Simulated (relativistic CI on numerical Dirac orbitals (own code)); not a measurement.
# Fl XXXI: q coefficients and field-shift factors

Method of calculation: Dirac-Coulomb-Breit CI, KLI orbitals optimised for each configuration, derivatives by finite differences, unscaled Slater integrals, QED left out (own radial code, finite nucleus).

Configurations in the expansion (outside the closed core [Xe] 4f14 5d10): 5f4 6s2, 5f6, 5f5 6s, 5f3 6s2 7s, 5f2 6s2 7s2. The list is cut by size and lacks configurations that can hold low levels.

With x = (α/α₀)² − 1 an excitation energy changes as ω = ω₀ + qx; K = 2q/ω₀ is the relative enhancement. Terms are leading LS components, so labels can repeat. The field-shift factor is F = δν/δ⟨r²⟩ for the transition from the lowest level.

Lowest level 5f6 3P_0.

```
       Level  ω₀ (cm⁻¹)    q (cm⁻¹)      K  F (GHz/fm²)
5f5 6s 5G°_2    26980.7  -1.774e+06   -131        13900
5f5 6s 5G°_3    38071.0  -1.768e+06  -92.9        13900
    5f6 5D_1    54395.0       72000   2.65        -22.4
    5f6 7F_2    82576.2     -475700  -11.5         87.3
5f4 6s2 5I_4    83750.9  -2.802e+06  -66.9        27600
5f5 6s 7H°_4    84847.5  -1.715e+06  -40.4        14000
5f5 6s 7H°_3    85138.2  -1.718e+06  -40.4        14000
5f5 6s 7F°_2    86153.0   -1.72e+06  -39.9        14000
5f5 6s 7F°_1    89652.2  -1.719e+06  -38.3        14000
    5f6 3H_6    89671.4       57310   1.28         61.4
5f5 6s 7F°_0    94145.1  -1.716e+06  -36.5        14000
    5f6 7F_3    95693.8       59370   1.24          138
    5f6 7F_4   104993.0     -673600  -12.8          192
5f5 6s 7H°_5   105501.9  -1.708e+06  -32.4        14000
5f5 6s 5H°_3   106235.5  -1.698e+06    -32        13800
    5f6 5G_5   107388.0     -143400  -2.67          426
5f4 6s2 3F_2   107852.9  -2.332e+06  -43.2        27100
5f5 6s 5M°_7   112204.6  -1.715e+06  -30.6        14000
5f5 6s 3F°_2   112379.0  -1.701e+06  -30.3        13900
5f5 6s 5I°_6   113384.9  -1.711e+06  -30.2        14000
5f5 6s 7F°_4   114651.0  -1.704e+06  -29.7        14000
5f5 6s 3K°_8   114711.5  -1.712e+06  -29.9        13900
5f5 6s 5F°_1   119212.2  -1.701e+06  -28.5        13900
```

At this charge transitions that keep the count of f electrons are usually good to a few per cent. Terms inside the open d or f shell come out 10 to 20 % too wide with unscaled integrals. Levels that differ in their count of f electrons can be misplaced by several ten thousand cm⁻¹, since the correlation energy of f electrons is missing or only estimated; rates across such gaps can be off by orders of magnitude.
